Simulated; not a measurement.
The numbers below are computed, except where a source is named.
Question: All-electron atom: the flerovium ion Fl8+ in [Rn] 5f14 6d(3/2: 3, 5/2: 3) (not the ground configuration). Code: a radial shooting solver on a logarithmic mesh with Libxc functionals. Model: Dirac Kohn-Sham, BLYP, spin-unpolarised, spherical densities, finite nucleus; Fermi nuclear charge, rms radius 6.1 fm (estimated from 0.836 A^(1/3) + 0.57 fm).

Spin-orbit splittings of the eigenvalues, e(l+1/2) - e(l-1/2), with zeta = 2 splitting/(2l+1) and mean radii in bohr:

shell  occ.  splitting (eV)  zeta (eV)  <r> j=l-1/2  <r> j=l+1/2
2p        6           12020       8011      0.02992      0.04369
3p        6            2914       1943      0.09523       0.1198
3d       10           486.0      194.4       0.1020       0.1085
4p        6           834.9      556.6       0.2170       0.2615
4d       10           132.1      52.83       0.2527       0.2643
4f       14           39.09      11.17       0.2434       0.2488
5p        6               ?          ?       0.4434       0.5299
5d       10           33.92      13.57       0.5577       0.5829
5f       14           7.453      2.129       0.6626       0.6777
6p        6           55.15      36.77       0.9283        1.127
6d        6           5.813      2.325        1.321        1.382

Estimate the 5p splitting.

Answer: 242.4 eV (zeta = 161.6 eV).

Run time: the calculation behind this needed 0.26 s of wall time on one thread (processor not recorded).
